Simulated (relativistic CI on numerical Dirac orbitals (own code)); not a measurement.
# Calculated levels, Rg³⁷⁺

Method of calculation: Dirac-Coulomb-Breit CI, orbitals from a KLI potential per configuration, QED by a radiative potential, unscaled Slater integrals (own radial code, finite nucleus).

CI space (outside the closed core [Kr] 4d10 4f14): 5s²5p⁶5d⁶, 5s²5p⁶5d⁵5f, 5s²5p⁵5d⁷, 5s²5p⁶5d⁵5g, 5s²5p⁶5d⁵6s, 5s²5p⁵5d⁶5f, 5s5p⁶5d⁷, 5s²5p⁶5d⁴5f6s, 5s²5p⁶5d⁵6p, 5s²5p⁵5d⁶5g, 5s5p⁶5d⁶5f, 5s²5p⁶5d⁴6s6p, 5s²5p⁶5d⁵7s, 5s5p⁶5d⁶6s, 5p⁶5d⁷6p, 5s²5p⁶5d⁴6s², 5s²5p⁶5d³5f6s², 5s²5p⁶5d³5g6s², 5s²5p⁵5d⁴5f6s², 5p⁶5d⁸, 5p⁵5d⁹, 5p⁵5d⁸5f. Double excitations out of closed p, d and f shells are left out; levels of such configurations are missing from the list, as are those of other unlisted configurations, and high levels can miss mixing partners. These lack a partner that the ground configuration has and come out too high: 5s²5p⁵5d⁶5g.

The lowest level is 5s²5p⁶5d⁶ ³F4, with 41 % of that term; Hund's rules for 5s²5p⁶5d⁶ give ⁵D with J = 4, of which the calculation keeps J, while another term leads.

| No. | Configuration | Term | J | E (cm⁻¹) | % | Next component (%) | Landé g | Lifetime (s) |
| --- | --- | --- | --- | --- | --- | --- | --- | --- |
| 1 | 5s²5p⁶5d⁶ | ³F | 4 | 0 | 41 | 26 ⁵D | 1.226 |  |
| 2 | 5s²5p⁶5d⁶ | ³P | 2 | 21627 | 36 | 22 ³D | 1.242 | 1.05e+02 |
| 3 | 5s²5p⁶5d⁶ | ³P | 0 | 78919 | 58 | 30 ¹S |  | 2.12e-01 |
| 4 | 5s²5p⁶5d⁶ | ⁵D | 3 | 272942 | 56 | 27 ³F | 1.330 | 1.98e-06 |
| 5 | 5s²5p⁶5d⁶ | ⁵D | 4 | 275124 | 46 | 22 ³H | 1.191 | 2.23e-06 |
| 6 | 5s²5p⁶5d⁶ | ⁵D | 1 | 287863 | 42 | 31 ³P | 1.225 | 1.70e-06 |
| 7 | 5s²5p⁶5d⁶ | ³G | 5 | 297659 | 61 | 38 ³H | 1.133 | 9.89e-06 |
| 8 | 5s²5p⁶5d⁶ | ³H | 6 | 298868 | 63 | 36 ¹I | 1.102 | 7.02e-03 |
| 9 | 5s²5p⁶5d⁶ | ³F | 2 | 317944 | 47 | 25 ³P | 0.999 | 3.46e-06 |
| 10 | 5s²5p⁶5d⁶ | ³D | 3 | 322095 | 32 | 25 ³G | 1.065 | 5.58e-06 |
| 11 | 5s²5p⁶5d⁶ | ³P | 0 | 342787 | 57 | 36 ¹S |  | 1.13e-04 |
| 12 | 5s²5p⁶5d⁶ | ³P | 1 | 359028 | 72 | 22 ³D | 1.280 | 4.57e-06 |
| 13 | 5s²5p⁶5d⁶ | ¹G | 4 | 362141 | 48 | 24 ³F | 1.054 | 7.81e-05 |
| 14 | 5s²5p⁶5d⁶ | ³D | 2 | 364227 | 26 | 26 ¹D | 1.130 | 1.88e-05 |
| 15 | 5s²5p⁶5d⁶ | ³F | 3 | 364608 | 58 | 35 ¹F | 1.064 | 7.82e-06 |
| 16 | 5s²5p⁶5d⁶ | ⁵D | 2 | 563857 | 65 | 23 ³P | 1.431 | 9.39e-07 |
| 17 | 5s²5p⁶5d⁶ | ⁵D | 0 | 572364 | 65 | 32 ¹S |  | 8.44e-07 |
| 18 | 5s²5p⁶5d⁶ | ³H | 4 | 580703 | 41 | 34 ³F | 1.109 | 1.20e-06 |
| 19 | 5s²5p⁶5d⁶ | ⁵D | 3 | 586509 | 35 | 19 ³D | 1.204 | 1.26e-06 |
| 20 | 5s²5p⁶5d⁶ | ³H | 5 | 592485 | 62 | 38 ³G | 1.093 | 2.03e-06 |
| 21 | 5s²5p⁶5d⁶ | ¹I | 6 | 602731 | 63 | 36 ³H | 1.056 | 3.45e-06 |
| 22 | 5s²5p⁶5d⁶ | ³F | 3 | 610572 | 43 | 35 ³G | 0.994 | 1.82e-06 |
| 23 | 5s²5p⁶5d⁶ | ³D | 1 | 613059 | 51 | 38 ³P | 0.984 | 1.48e-06 |
| 24 | 5s²5p⁶5d⁶ | ¹G | 4 | 621936 | 49 | 37 ³G | 1.043 | 2.43e-06 |
| 25 | 5s²5p⁶5d⁶ | ³F | 2 | 625376 | 35 | 30 ³P | 1.051 | 2.17e-06 |
| 26 | 5s²5p⁶5d⁶ | ³F | 2 | 660679 | 62 | 23 ³P | 0.920 | 1.35e-06 |
| 27 | 5s²5p⁶5d⁶ | ³F | 4 | 669826 | 62 | 33 ¹G | 1.162 | 2.20e-06 |
| 28 | 5s²5p⁶5d⁶ | ¹D | 2 | 715114 | 73 | 10 ³P | 1.025 | 2.49e-06 |
| 29 | 5s²5p⁶5d⁶ | ¹S | 0 | 766808 | 77 | 20 ³P |  | 1.80e-06 |
| 30 | 5s²5p⁶5d⁶ | ³P | 1 | 877078 | 58 | 41 ⁵D | 1.497 | 5.85e-07 |
| 31 | 5s²5p⁶5d⁶ | ¹G | 4 | 911111 | 35 | 24 ³F | 1.038 | 8.68e-07 |
| 32 | 5s²5p⁶5d⁶ | ³P | 2 | 925162 | 28 | 26 ¹D | 1.172 | 8.99e-07 |
| 33 | 5s²5p⁶5d⁶ | ³F | 3 | 929885 | 36 | 23 ¹F | 1.070 | 9.50e-07 |
| 34 | 5s²5p⁶5d⁶ | ³P | 0 | 1209494 | 61 | 23 ¹S |  | 4.75e-07 |
| 35 | 5s²5p⁵5d⁷ | ⁵G° | 6 | 1599254 | 59 | 34 ³H° | 1.256 | 8.82e-11 |
| 36 | 5s²5p⁶5d⁵5f | ³G° | 4 | 1614527 | 16 | 16 ³H° | 1.087 | 2.40e-10 |
| 37 | 5s²5p⁵5d⁷ | ³G° | 5 | 1615251 | 42 | 33 ⁵F° | 1.229 | 3.45e-11 |
| 38 | 5s²5p⁵5d⁷ | ³D° | 3 | 1616432 | 32 | 12 ³F° | 1.157 | 6.82e-11 |
| 39 | 5s²5p⁵5d⁷ | ³P° | 0 | 1621362 | 58 | 33 ¹S° |  | 8.81e-11 |
| 40 | 5s²5p⁵5d⁷ | ³D° | 3 | 1628192 | 20 | 11 5s²5p⁶5d⁵5f ³F° | 1.175 | 1.10e-10 |
| 41 | 5s²5p⁵5d⁷ | ³P° | 2 | 1636388 | 12 | 12 5s²5p⁶5d⁵5f ³D° | 1.191 | 6.72e-11 |
| 42 | 5s²5p⁶5d⁵5f | ³D° | 1 | 1644967 | 20 | 20 ⁵D° | 1.130 | 9.24e-11 |
| 43 | 5s²5p⁶5d⁵5f | ³F° | 2 | 1647198 | 17 | 15 5s²5p⁵5d⁷ ³P° | 1.079 | 3.72e-11 |
| 44 | 5s²5p⁶5d⁵5f | ³H° | 5 | 1654914 | 18 | 17 ³G° | 1.077 | 2.51e-10 |
| 45 | 5s²5p⁵5d⁷ | ³F° | 4 | 1660453 | 38 | 19 ⁵D° | 1.219 | 3.30e-11 |
| 46 | 5s²5p⁶5d⁵5f | ³P° | 0 | 1664382 | 42 | 39 ⁵D° |  | 1.68e-09 |
| 47 | 5s²5p⁵5d⁷ | ³P° | 2 | 1681264 | 32 | 28 ¹D° | 1.235 | 5.18e-11 |
| 48 | 5s²5p⁵5d⁷ | ³F° | 4 | 1693451 | 34 | 16 ⁵D° | 1.191 | 1.65e-11 |
| 49 | 5s²5p⁵5d⁷ | ³D° | 3 | 1721009 | 44 | 11 ³F° | 1.249 | 1.30e-11 |
| 50 | 5s²5p⁵5d⁷ | ³D° | 3 | 1728625 | 28 | 11 ³F° | 1.258 | 3.08e-12 |
| 51 | 5s²5p⁶5d⁵5f | ³H° | 6 | 1729641 | 28 | 27 ⁵G° | 1.201 | 4.54e-09 |
| 52 | 5s²5p⁵5d⁷ | ¹P° | 1 | 1750661 | 23 | 23 ³D° | 1.164 | 1.16e-11 |
| 53 | 5s²5p⁶5d⁵5f | ³F° | 4 | 1752183 | 18 | 14 ⁵F° | 1.207 | 2.85e-12 |
| 54 | 5s²5p⁵5d⁷ | ³P° | 1 | 1754754 | 19 | 14 5s²5p⁶5d⁵5f ⁵D° | 1.284 | 2.77e-12 |
| 55 | 5s²5p⁶5d⁵5f | ³G° | 5 | 1783026 | 19 | 16 ³H° | 1.121 | 2.40e-12 |
| 56 | 5s²5p⁶5d⁵5f | ³D° | 2 | 1785271 | 19 | 15 ⁵D° | 1.199 | 2.86e-12 |
| 57 | 5s²5p⁶5d⁵5f | ³G° | 3 | 1789887 | 18 | 17 ³F° | 1.108 | 2.64e-12 |
| 58 | 5s²5p⁶5d⁵5f | ³D° | 1 | 1840393 | 31 | 20 ⁵F° | 0.846 | 2.59e-12 |
| 59 | 5s²5p⁶5d⁵5f | ⁵F° | 4 | 1881475 | 16 | 16 ⁵I° | 1.086 | 3.76e-10 |
| 60 | 5s²5p⁶5d⁵5f | ⁷F° | 3 | 1882981 | 18 | 16 ³G° | 1.119 | 2.31e-10 |
| 61 | 5s²5p⁶5d⁵5f | ⁷F° | 2 | 1887580 | 16 | 15 ³F° | 1.091 | 4.38e-11 |
| 62 | 5s²5p⁵5d⁷ | ⁵G° | 5 | 1887910 | 56 | 14 ⁵F° | 1.239 | 4.97e-11 |
| 63 | 5s²5p⁶5d⁵5f | ³P° | 0 | 1888694 | 28 | 24 ⁵D° |  | 1.26e-10 |
| 64 | 5s²5p⁶5d⁵5f | ⁷F° | 1 | 1896918 | 26 | 24 ³D° | 0.986 | 5.05e-11 |
| 65 | 5s²5p⁵5d⁷ | ³H° | 6 | 1900417 | 34 | 16 ³I° | 1.121 | 9.77e-11 |
| 66 | 5s²5p⁶5d⁵5f | ⁵I° | 5 | 1901360 | 22 | 20 ³H° | 1.038 | 2.69e-10 |
| 67 | 5s²5p⁵5d⁷ | ⁵F° | 4 | 1904485 | 27 | 17 ³G° | 1.207 | 3.95e-11 |
| 68 | 5s²5p⁶5d⁵5f | ⁵H° | 3 | 1906074 | 13 | 12 ³D° | 1.010 | 3.63e-11 |
| 69 | 5s²5p⁶5d⁵5f | ³G° | 5 | 1907920 | 18 | 17 ⁵F° | 1.104 | 2.91e-10 |
| 70 | 5s²5p⁶5d⁵5f | ³I° | 6 | 1907977 | 19 | 18 ³K° | 1.063 | 1.46e-10 |

Energies count from the lowest computed level; ° marks odd parity; lifetimes are radiative, by E1, M1, E2, M2, E3 decay to levels of this space only.

The mean weight of the leading LS term, summed over parents, in these 70 levels is 39 %, and that of the leading jj configuration (from the same eigenvectors) 87 %, so jj coupling describes them better and the LS labels are nominal.

At this charge energies of transitions that change n are usually good to better than 1 %, and those within a shell (Δn = 0) to a few per cent. Terms inside the open d or f shell come out 10 to 20 % too wide with unscaled integrals.

LS names give the leading component of a level, which can be under half, so a name can repeat, a term be missing and a line seem to break the LS rules.

Timing: the calculation behind this took 11 s of wall time on one thread of Intel Xeon 6975P-C (Granite Rapids). The host was shared with other jobs, which can slow a run.
